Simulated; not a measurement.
`CC[NH][GaH2]` + `OCC(F)(F)F` → `FC(F)(F)C[O][GaH2]` + `CCN`  (ligand exchange at a Ga–N bond)

Calculated with an electronic-structure code (gas phase, PBE0-D4/def2-TZVP geometries, no zero-point term in ΔE). CCSD(T)/CBS adds triple-zeta CCSD(T) − MP2 to the extrapolated MP2 energy (def2 sets, frozen cores). Functionals use def2-TZVPP. B3LYP here is the variant with VWN-RPA as its local correlation; programs differ in this. For Ga outer-core shells are correlated without core-valence functions, which leaves a few kJ/mol of doubt a bond. Scalar relativity is left out up to krypton. One conformer a species, not always the lowest.

```
             species  B3LYP-D4 energy (Eh)
      `CC[NH][GaH2]`           -2060.75997
        `OCC(F)(F)F`            -452.98479
`FC(F)(F)C[O][GaH2]`           -2378.50815
               `CCN`            -135.24359
```

(1) Work out ΔE.

Largest T1 diagnostic among the species: 0.014.

Results:

(1) ΔE = (-2378.50815) + (-135.24359) − (-2060.75997) − (-452.98479) = -0.00698 Eh = -18.3 kJ/mol. CCSD(T)/CBS gives -13.3 kJ/mol.

Leaving LDA and LC-ωPBE aside and taking each functional with its dispersion term where it has one, the values, not all of them listed here, spread over 7.1 kJ/mol, from BHLYP-D4 to PBE-D4. LDA lies +6.2 kJ/mol from PBE without D4. At CCSD(T), def2-SVP lies −4.8 kJ/mol from the extrapolated value and def2-TZVPP −2.5 kJ/mol. In def2-TZVPP, CCSD(T) changes the Hartree–Fock value by +10.4 kJ/mol (the triples alone add +1.2 kJ/mol) and MP2 changes it by +12.1 kJ/mol.

Wall times of runs on species here (9 to 12 atoms): PBE-D4/def2-TZVPP single point (4 runs), 0.75 to 4.8 s each; PBE0-D4/def2-TZVP vibrational analysis (4 runs), 39 s to 5.7 min each. They ran on 2 to 4 threads of various AMD EPYC, Arm Neoverse and Intel Xeon processors (where recorded). Some hosts were shared, so the times are rough. The program was a development build.
